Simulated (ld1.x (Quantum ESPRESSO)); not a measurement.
**Pseudopotential generation for Ta (Z = 73): TM, LDA (PZ), fully relativistic.**

Input for ld1.x (Quantum ESPRESSO) 7.5:

```
&input
   title='Ta', zed=73., rel=2, dft='PZ', iswitch=3,
   config='[Xe] 4f14 5d3 6s2 6p0', rel_dist='average',
   nld=5, rlderiv=3.15, eminld=-7.0, emaxld=5.0, deld=0.02
 /
 &inputp
   pseudotype=2, tm=.true., lloc=0,
   nlcc=.false.,
   file_pseudopw='Ta.UPF', file_wfcaegen='ae.wfc', file_wfcncgen='nc.wfc', file_beta='beta', file_chi='chi'
 /
3
5P  2  1   6.00   0.00  2.05  2.05  0.0
5D  3  2   3.00   0.00  2.90  2.90  0.0
5S  1  0   2.00   0.00  1.20  1.20  0.0
 &test
   configts(1)='5s2 5p6 5d3 6s2 6p0'
 /
```

Command:

```bash
ld1.x < Ta.in > Ta.out
```

The program printed (shortened: banner, matrices, multipoles, cross overlaps and the repeated all-electron block are left out):

```
Program LD1 v.7.5
     --------------------------- All-electron run ----------------------------

     Ta
     dirac relativistic calculation

     atomic number is 73.00
     dft =PZ   lsd =0 sic =0 latt =0  beta=0.20 tr2=1.0E-14
     Exchange-correlation= PZ
                           (   1   1   0   0   0   0   0)
     mesh =1273 r(mesh) = 100.43799 a.u. xmin = -7.00 dx = 0.01250
     1 Ry =  13.60569312 eV, c = 137.03599908

     n l j   nl                  e(Ry)          e(Ha)          e(eV)
     Spin orbit split results
     1 0 0.5 1S 1( 2.00)     -4940.7455     -2470.3728    -67222.2677
     2 0 0.5 2S 1( 2.00)      -848.3984      -424.1992    -11543.0477
     2 1 0.5 2P 1( 2.00)      -811.0194      -405.5097    -11034.4810
     2 1 1.5 2P 1( 4.00)      -717.7562      -358.8781     -9765.5702
     3 0 0.5 3S 1( 2.00)      -194.3028       -97.1514     -2643.6237
     3 1 0.5 3P 1( 2.00)      -177.6663       -88.8332     -2417.2737
     3 1 1.5 3P 1( 4.00)      -157.5940       -78.7970     -2144.1752
     4 0 0.5 4S 1( 2.00)       -39.5636       -19.7818      -538.2900
     4 1 0.5 4P 1( 2.00)       -32.7092       -16.3546      -445.0307
     4 1 1.5 4P 1( 4.00)       -28.0701       -14.0350      -381.9129
     3 2 1.5 3D 1( 4.00)      -129.4268       -64.7134     -1760.9410
     3 2 2.5 3D 1( 6.00)      -125.0513       -62.5257     -1701.4100
     5 0 0.5 5S 1( 2.00)        -5.3668        -2.6834       -73.0196
     5 1 0.5 5P 1( 2.00)        -3.3746        -1.6873       -45.9135
     5 1 1.5 5P 1( 4.00)        -2.7250        -1.3625       -37.0756
     4 2 1.5 4D 1( 4.00)       -16.7910        -8.3955      -228.4533
     4 2 2.5 4D 1( 6.00)       -15.9388        -7.9694      -216.8586
     4 3 2.5 4F 1( 6.00)        -1.9083        -0.9541       -25.9632
     4 3 3.5 4F 1( 8.00)        -1.7623        -0.8812       -23.9774
     5 2 1.5 5D 1( 1.20)        -0.3051        -0.1525        -4.1505
     5 2 2.5 5D 1( 1.80)        -0.2616        -0.1308        -3.5598
     6 0 0.5 6S 1( 2.00)        -0.4132        -0.2066        -5.6223
     6 1 0.5 6P 1( 0.00)        -0.1342        -0.0671        -1.8260
     6 1 1.5 6P 1( 0.00)        -0.1001        -0.0501        -1.3624
     Averaged results
     1 0     1S 1( 2.00)     -4940.7455     -2470.3728    -67222.2677
     2 0     2S 1( 2.00)      -848.3984      -424.1992    -11543.0477
     2 1     2P 1( 6.00)      -748.8439      -374.4220    -10188.5405
     3 0     3S 1( 2.00)      -194.3028       -97.1514     -2643.6237
     3 1     3P 1( 6.00)      -164.2848       -82.1424     -2235.2081
     4 0     4S 1( 2.00)       -39.5636       -19.7818      -538.2900
     4 1     4P 1( 6.00)       -29.6164       -14.8082      -402.9522
     3 2     3D 1(10.00)      -126.8015       -63.4008     -1725.2224
     5 0     5S 1( 2.00)        -5.3668        -2.6834       -73.0196
     5 1     5P 1( 6.00)        -2.9415        -1.4708       -40.0216
     4 2     4D 1(10.00)       -16.2797        -8.1398      -221.4965
     4 3     4F 1(14.00)        -1.8249        -0.9124       -24.8285
     5 2     5D 1( 3.00)        -0.2790        -0.1395        -3.7960
     6 0     6S 1( 2.00)        -0.4132        -0.2066        -5.6223
     6 1     6P 1( 0.00)        -0.1115        -0.0557        -1.5170

     final scf error:  7.4E-15 reached in  25 iterations

     Etot =  -31233.308355 Ry,  -15616.654178 Ha, -424950.808698 eV

     Ekin =   35060.685721 Ry,   17530.342860 Ha,  477024.930601 eV
     Encl =  -77924.053749 Ry,  -38962.026874 Ha,-1060210.762204 eV
     Eh   =   12246.086222 Ry,    6123.043111 Ha,  166616.491092 eV
     Exc  =    -616.026549 Ry,    -308.013275 Ha,   -8381.468188 eV

     normalization and overlap integrals

     s(1S/1S) =  1.000000  <r> =   0.0187  <r2> =    0.0005  r(max) =   0.0116
     s(2S/2S) =  1.000000  <r> =   0.0784  <r2> =    0.0073  r(max) =   0.0670
     s(2P/2P) =  1.000000  <r> =   0.0649  <r2> =    0.0052  r(max) =   0.0503
     s(2P/2P) =  1.000000  <r> =   0.0727  <r2> =    0.0064  r(max) =   0.0570
     s(3S/3S) =  1.000000  <r> =   0.2045  <r2> =    0.0479  r(max) =   0.1891
     s(3P/3P) =  1.000000  <r> =   0.1944  <r2> =    0.0440  r(max) =   0.1776
     s(3P/3P) =  1.000000  <r> =   0.2090  <r2> =    0.0507  r(max) =   0.1915
     s(4S/4S) =  1.000000  <r> =   0.4589  <r2> =    0.2381  r(max) =   0.4315
     s(4P/4P) =  1.000000  <r> =   0.4645  <r2> =    0.2460  r(max) =   0.4315
     s(4P/4P) =  1.000000  <r> =   0.4979  <r2> =    0.2823  r(max) =   0.4593
     s(3D/3D) =  1.000000  <r> =   0.1830  <r2> =    0.0393  r(max) =   0.1491
     s(3D/3D) =  1.000000  <r> =   0.1875  <r2> =    0.0412  r(max) =   0.1529
     s(5S/5S) =  1.000000  <r> =   1.1004  <r2> =    1.3628  r(max) =   0.9847
     s(5P/5P) =  1.000000  <r> =   1.2197  <r2> =    1.6901  r(max) =   1.0613
     s(5P/5P) =  1.000000  <r> =   1.3285  <r2> =    2.0078  r(max) =   1.1440
     s(4D/4D) =  1.000000  <r> =   0.5167  <r2> =    0.3099  r(max) =   0.4536
     s(4D/4D) =  1.000000  <r> =   0.5282  <r2> =    0.3238  r(max) =   0.4651
     s(4F/4F) =  1.000000  <r> =   0.6339  <r2> =    0.5114  r(max) =   0.4369
     s(4F/4F) =  1.000000  <r> =   0.6449  <r2> =    0.5308  r(max) =   0.4424
     s(5D/5D) =  1.000000  <r> =   2.1852  <r2> =    5.8834  r(max) =   1.5637
     s(5D/5D) =  1.000000  <r> =   2.2955  <r2> =    6.5271  r(max) =   1.6234
     s(6S/6S) =  1.000000  <r> =   3.2798  <r2> =   12.2787  r(max) =   2.7443
     s(6P/6P) =  1.000000  <r> =   4.4953  <r2> =   23.5442  r(max) =   3.6130
     s(6P/6P) =  1.000000  <r> =   4.9907  <r2> =   29.0660  r(max) =   3.9930

     ------------------------ End of All-electron run ------------------------

     --------------------- Generating NC pseudopotential ---------------------

      Generating local pot.: lloc=0, matching radius rcloc =   1.2000

     Fully relativistic calculation: |psi|^2

     Wfc 5P LC norm =  0.99967458 SC norm =  0.00032541 missing  0.00000001

     Wfc 5P LC norm =  0.99972326 SC norm =  0.00027670 missing  0.00000004

     Wfc 5D LC norm =  0.99989186 SC norm =  0.00010812 missing  0.00000002

     Wfc 5D LC norm =  0.99990134 SC norm =  0.00009651 missing  0.00000215

      Wfc   5P  rcut= 2.033  Using Troullier-Martins method

      Wfc   5P  rcut= 2.033  Using Troullier-Martins method

      Wfc   5D  rcut= 2.885  Using Troullier-Martins method

      Wfc   5D  rcut= 2.885  Using Troullier-Martins method

     ------------------- End of pseudopotential generation -------------------

     Computing logarithmic derivative in   3.16866

       Warning: n=3, l=1 expected 1 nodes, found 2
       Setting wfc to zero for this iteration
       (This warning will only be printed once per wavefunction)

     Computing logarithmic derivative in   3.16866
     Computing the partial wave expansion
       no projector for channel:   0
     R is outside the sphere for l=    1 j= 0.50
     R is outside the sphere for l=    1 j= 1.50
     R is outside the sphere for l=    2 j= 1.50
     R is outside the sphere for l=    2 j= 2.50

     ---------------------- Testing the pseudopotential ----------------------

     Ta
     dirac relativistic calculation

     atomic number is 73.00   valence charge is 13.00
     dft =PZ   lsd =0 sic =0 latt =0  beta=0.20 tr2=1.0E-14
     mesh =1273 r(mesh) = 100.43799 xmin = -7.00 dx = 0.01250

     n l  j  nl             e AE (Ry)       e PS (Ry)    De AE-PS (Ry)
     1 0 0.5 5S   1( 2.00)       -5.36684       -5.36691        0.00007
     2 1 0.5 5P   1( 2.00)       -3.37458       -3.37458       -0.00000
     2 1 1.5 5P   1( 4.00)       -2.72501       -2.72501        0.00000
     3 2 1.5 5D   1( 1.20)       -0.30505       -0.30505       -0.00000
     3 2 2.5 5D   1( 1.80)       -0.26164       -0.26164        0.00000
     2 0 0.5 6S   1( 2.00)       -0.41323       -0.42031        0.00708  !
     3 1 0.5 6P   1( 0.00)       -0.13421       -0.13421        0.00000
     3 1 1.5 6P   1( 0.00)       -0.10014       -0.10260        0.00246

     eps = 6.1E-15  iter = 13

     Etot =  -31233.308355 Ry,  -15616.654178 Ha, -424950.808698 eV
     Etotps =  -116.448191 Ry,     -58.224096 Ha,   -1584.358353 eV

     Ekin =      35.073320 Ry,      17.536660 Ha,     477.196825 eV
     Encl =    -230.111370 Ry,    -115.055685 Ha,   -3130.824678 eV
     Ehrt =      90.343531 Ry,      45.171765 Ha,    1229.186353 eV
     Ecxc =     -12.760244 Ry,      -6.380122 Ha,    -173.611964 eV
     Epseu=       1.006572 Ry,       0.503286 Ha,      13.695111 eV

     ---------------------- End of pseudopotential test ----------------------
```

Note: ghost state, extra bound levels that the all-electron valence spectrum of the same l lacks: p1/2 at -34.6 eV. A true bound ghost makes a file unfit for plane-wave use.

Generation and configuration tests took about 5.3 s on one core of a shared server CPU.

Transferability test of the new file with ld1.x, input:

```
&input
   title='Ta', zed=73., rel=2, dft='PZ', iswitch=2,
   config='[Xe] 4f14 5d3 6s2 6p0', rel_dist='average'
 /
 &test
   file_pseudo='Ta.UPF', nconf=8,
   configts(1)='5s2 5p6 5d3 6s2 6p0',
   configts(2)='5s2 5p6 5d3 6s1 6p0',
   configts(3)='5s2 5p6 5d3 6s0 6p0',
   configts(4)='5s2 5p6 5d2 6s0 6p0',
   configts(5)='5s2 5p6 5d4 6s1 6p0',
   configts(6)='5s2 5p5 5d3 6s2 6p0',
   configts(7)='5s2 5p6 5d2 6s2 6p1',
   configts(8)='5s2 5p6 5d3.5 6s1.5 6p0'
 /
```

```bash
ld1.x < Ta.test.in > Ta.test.out
```

Pseudopotential blocks of its output, shortened (energy terms left out; the distinct warnings before each block abridged to one line each):

```
     Warning: n=3, l=1 expected 1 nodes, found 2
     ---------------------- Testing the pseudopotential ----------------------

     n l  j  nl             e AE (Ry)       e PS (Ry)    De AE-PS (Ry)
     1 0 0.5 5S   1( 2.00)       -5.36684       -5.36691        0.00007
     2 1 0.5 5P   1( 2.00)       -3.37458       -3.37458       -0.00000
     2 1 1.5 5P   1( 4.00)       -2.72501       -2.72501        0.00000
     3 2 1.5 5D   1( 1.20)       -0.30505       -0.30505       -0.00000
     3 2 2.5 5D   1( 1.80)       -0.26164       -0.26164        0.00000
     2 0 0.5 6S   1( 2.00)       -0.41323       -0.42031        0.00708  !
     3 1 0.5 6P   1( 0.00)       -0.13421       -0.13421        0.00000
     3 1 1.5 6P   1( 0.00)       -0.10014       -0.10260        0.00246

     eps = 8.4E-15  iter = 13

     Etot =  -31233.308355 Ry,  -15616.654178 Ha, -424950.808698 eV
     Etotps =  -116.448191 Ry,     -58.224096 Ha,   -1584.358353 eV

     ---------------------- End of pseudopotential test ----------------------

          ---------------------- Testing the pseudopotential ----------------------

     n l  j  nl             e AE (Ry)       e PS (Ry)    De AE-PS (Ry)
     1 0 0.5 5S   1( 2.00)       -5.90237       -5.90861        0.00624  !
     2 1 0.5 5P   1( 2.00)       -3.91047       -3.91648        0.00601  !
     2 1 1.5 5P   1( 4.00)       -3.26095       -3.26655        0.00560  !
     3 2 1.5 5D   1( 1.20)       -0.81946       -0.82313        0.00367
     3 2 2.5 5D   1( 1.80)       -0.77214       -0.77563        0.00349
     2 0 0.5 6S   1( 1.00)       -0.87541       -0.88594        0.01053  !
     3 1 0.5 6P   1( 0.00)       -0.53927       -0.53927        0.00000
     3 1 1.5 6P   1( 0.00)       -0.48374       -0.48953        0.00579  !

     eps = 6.4E-15  iter = 12

     Etot =  -31232.668630 Ry,  -15616.334315 Ha, -424942.104790 eV
     Etotps =  -115.799734 Ry,     -57.899867 Ha,   -1575.535649 eV
     dEtot_ae =       0.639725 Ry
     dEtot_ps =       0.648457 Ry,   Delta E=      -0.008731 Ry

     ---------------------- End of pseudopotential test ----------------------

          ---------------------- Testing the pseudopotential ----------------------

     n l  j  nl             e AE (Ry)       e PS (Ry)    De AE-PS (Ry)
     1 0 0.5 5S   1( 2.00)       -6.51900       -6.53391        0.01490  !
     2 1 0.5 5P   1( 2.00)       -4.52619       -4.54058        0.01439  !
     2 1 1.5 5P   1( 4.00)       -3.87533       -3.88864        0.01331  !
     3 2 1.5 5D   1( 1.20)       -1.40015       -1.40859        0.00844  !
     3 2 2.5 5D   1( 1.80)       -1.34834       -1.35641        0.00806  !
     2 0 0.5 6S   1( 0.00)       -1.37925       -1.39424        0.01499  !
     3 1 0.5 6P   1( 0.00)       -0.98845       -0.98845        0.00000
     3 1 1.5 6P   1( 0.00)       -0.91171       -0.92210        0.01039  !

     eps = 7.2E-15  iter = 11

     Etot =  -31231.543514 Ry,  -15615.771757 Ha, -424926.796811 eV
     Etotps =  -114.661973 Ry,     -57.330986 Ha,   -1560.055612 eV
     dEtot_ae =       1.764841 Ry
     dEtot_ps =       1.786219 Ry,   Delta E=      -0.021377 Ry

     ---------------------- End of pseudopotential test ----------------------

          ---------------------- Testing the pseudopotential ----------------------

     n l  j  nl             e AE (Ry)       e PS (Ry)    De AE-PS (Ry)
     1 0 0.5 5S   1( 2.00)       -7.43481       -7.45217        0.01736  !
     2 1 0.5 5P   1( 2.00)       -5.42992       -5.44673        0.01681  !
     2 1 1.5 5P   1( 4.00)       -4.76687       -4.78251        0.01564  !
     3 2 1.5 5D   1( 0.80)       -2.19976       -2.20747        0.00771  !
     3 2 2.5 5D   1( 1.20)       -2.13894       -2.14657        0.00763  !
     2 0 0.5 6S   1( 0.00)       -2.01661       -2.03711        0.02051  !
     3 1 0.5 6P   1( 0.00)       -1.55647       -1.55647        0.00000
     3 1 1.5 6P   1( 0.00)       -1.45229       -1.46940        0.01711  !

     eps = 1.2E-15  iter =  9

     Etot =  -31229.785561 Ry,  -15614.892781 Ha, -424902.878645 eV
     Etotps =  -112.895733 Ry,     -56.447867 Ha,   -1536.024700 eV
     dEtot_ae =       3.522794 Ry
     dEtot_ps =       3.552458 Ry,   Delta E=      -0.029664 Ry

     ---------------------- End of pseudopotential test ----------------------

          ---------------------- Testing the pseudopotential ----------------------

     n l  j  nl             e AE (Ry)       e PS (Ry)    De AE-PS (Ry)
     1 0 0.5 5S   1( 2.00)       -5.24409       -5.24769        0.00360
     2 1 0.5 5P   1( 2.00)       -3.25679       -3.26043        0.00364
     2 1 1.5 5P   1( 4.00)       -2.61218       -2.61542        0.00324
     3 2 1.5 5D   1( 1.60)       -0.23305       -0.23525        0.00221
     3 2 2.5 5D   1( 2.40)       -0.19390       -0.19585        0.00195
     2 0 0.5 6S   1( 1.00)       -0.38002       -0.38685        0.00684  !
     3 1 0.5 6P   1( 0.00)       -0.11878       -0.11878        0.00000
     3 1 1.5 6P   1( 0.00)       -0.08923       -0.09152        0.00229

     eps = 5.2E-15  iter = 25

     Etot =  -31233.155049 Ry,  -15616.577525 Ha, -424948.722862 eV
     Etotps =  -116.289065 Ry,     -58.144533 Ha,   -1582.193337 eV
     dEtot_ae =       0.153306 Ry
     dEtot_ps =       0.159126 Ry,   Delta E=      -0.005820 Ry

     ---------------------- End of pseudopotential test ----------------------

          ---------------------- Testing the pseudopotential ----------------------

     n l  j  nl             e AE (Ry)       e PS (Ry)    De AE-PS (Ry)
     1 0 0.5 5S   1( 2.00)       -6.27011       -6.28421        0.01410  !
     2 1 0.5 5P   1( 1.67)       -4.25355       -4.27125        0.01770  !
     2 1 1.5 5P   1( 3.33)       -3.58125       -3.59507        0.01382  !
     3 2 1.5 5D   1( 1.20)       -1.02677       -1.02621       -0.00056
     3 2 2.5 5D   1( 1.80)       -0.96986       -0.96971       -0.00015
     2 0 0.5 6S   1( 2.00)       -0.96746       -0.98073        0.01328  !
     3 1 0.5 6P   1( 0.00)       -0.59864       -0.59864        0.00000
     3 1 1.5 6P   1( 0.00)       -0.53378       -0.54157        0.00779  !

     eps = 5.8E-15  iter = 12

     Etot =  -31229.949285 Ry,  -15614.974643 Ha, -424905.106225 eV
     Etotps =  -113.081746 Ry,     -56.540873 Ha,   -1538.555532 eV
     dEtot_ae =       3.359070 Ry
     dEtot_ps =       3.366445 Ry,   Delta E=      -0.007375 Ry

     ---------------------- End of pseudopotential test ----------------------

          BEWARE! Errors in PS-KS equations
     ---------------------- Testing the pseudopotential ----------------------

     n l  j  nl             e AE (Ry)       e PS (Ry)    De AE-PS (Ry)
     1 0 0.5 5S   1( 2.00)       -5.63634       -5.77749        0.14115  !
     2 1 0.5 5P   1( 2.00)       -3.63698       -3.77806        0.14109  !
     2 1 1.5 5P   1( 4.00)       -2.98020       -3.12170        0.14150  !
     3 2 1.5 5D   1( 0.80)       -0.49834       -0.63749        0.13915  !
     3 2 2.5 5D   1( 1.20)       -0.44822       -0.58714        0.13892  !
     2 0 0.5 6S   1( 2.00)       -0.52779       -0.66946        0.14167  !
     3 1 0.5 6P   1( 0.33)       -0.21212       -0.21212        0.00000
     3 1 1.5 6P   1( 0.67)       -0.16788       -0.28628        0.11840  !

     eps = 1.0E-14  iter = 25

     Etot =  -31233.084086 Ry,  -15616.542043 Ha, -424947.757361 eV
     Etotps =  -116.207642 Ry,     -58.103821 Ha,   -1581.085520 eV
     dEtot_ae =       0.224269 Ry
     dEtot_ps =       0.240549 Ry,   Delta E=      -0.016280 Ry

     ---------------------- End of pseudopotential test ----------------------

          ---------------------- Testing the pseudopotential ----------------------

     n l  j  nl             e AE (Ry)       e PS (Ry)    De AE-PS (Ry)
     1 0 0.5 5S   1( 2.00)       -5.30146       -5.30362        0.00216
     2 1 0.5 5P   1( 2.00)       -3.31185       -3.31398        0.00213
     2 1 1.5 5P   1( 4.00)       -2.66491       -2.66682        0.00191
     3 2 1.5 5D   1( 1.40)       -0.26621       -0.26755        0.00134
     3 2 2.5 5D   1( 2.10)       -0.22500       -0.22620        0.00120
     2 0 0.5 6S   1( 1.50)       -0.39527       -0.40228        0.00701  !
     3 1 0.5 6P   1( 0.00)       -0.12557       -0.12557        0.00000
     3 1 1.5 6P   1( 0.00)       -0.09388       -0.09627        0.00240

     eps = 4.2E-15  iter = 22

     Etot =  -31233.236228 Ry,  -15616.618114 Ha, -424949.827358 eV
     Etotps =  -116.372870 Ry,     -58.186435 Ha,   -1583.333550 eV
     dEtot_ae =       0.072127 Ry
     dEtot_ps =       0.075322 Ry,   Delta E=      -0.003194 Ry

     ---------------------- End of pseudopotential test ----------------------
```
